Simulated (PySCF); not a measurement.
Positional isomers: n-butane trifluoromethyl+silyl. Gas-phase values, no solvent. One relaxed conformer stands for each flexible species; it need not be the lowest. Strings in code marks are SMILES.

The S1 excitation (TDA) from two functionals at the same geometries (B3LYP-D3(BJ)/def2-SVP), both in PySCF: PBE-D3(BJ)/def2-TZVP and B3LYP-D3(BJ)/def2-TZVP. B3LYP has the VWN-RPA correlation part, as in Gaussian. Excitations are Tamm–Dancoff values on a coarser integration grid. The basis has no diffuse functions, so Rydberg states are missing or too high.

```
species                                                                     PBE-D3(BJ)/def2-TZVP (eV)  B3LYP-D3(BJ)/def2-TZVP (eV)
--------------------------------------------------------------------------  -------------------------  ---------------------------
`C[C@@H](CC[SiH3])C(F)(F)F` (C–C–C–C torsion -64°, C–C–C–Si torsion -177°)                       7.39                         7.94
`FC(F)([C@@H](C)[C@H]([SiH3])C)F` (Si–C–C–C torsion 66°)                                         7.25                         7.82
`FC(F)(F)[C@@H]([C@@H](C)[SiH3])C` (C–C–C–Si torsion 71°)                                        7.22                         7.78
`CC[C@@](C)([SiH3])C(F)(F)F` (C–C–C–Si torsion 56°)                                              7.40                         8.06
`CC[C@@H](C[SiH3])C(F)(F)F` (C–C–C–C torsion 173°, C–C–C–Si torsion -63°)                        7.57                         8.26
`CC[C@@H]([SiH3])CC(F)(F)F` (C–C–C–Si torsion -63°, Si–C–C–C torsion -64°)                       7.25                         7.83
`CCC[C@@H]([SiH3])C(F)(F)F` (C–C–C–C torsion 176°, C–C–C–Si torsion 59°)                         7.62                         8.29
`FC(F)(CCCC[SiH3])F`                                                                             7.34                         7.86
```

Over these rows, drawn at random from the members with no instability flagged (it was tested for open shells, ions and some series alone), PBE minus B3LYP-D3(BJ): mean -0.60 eV, from -0.70 eV to -0.52 eV.
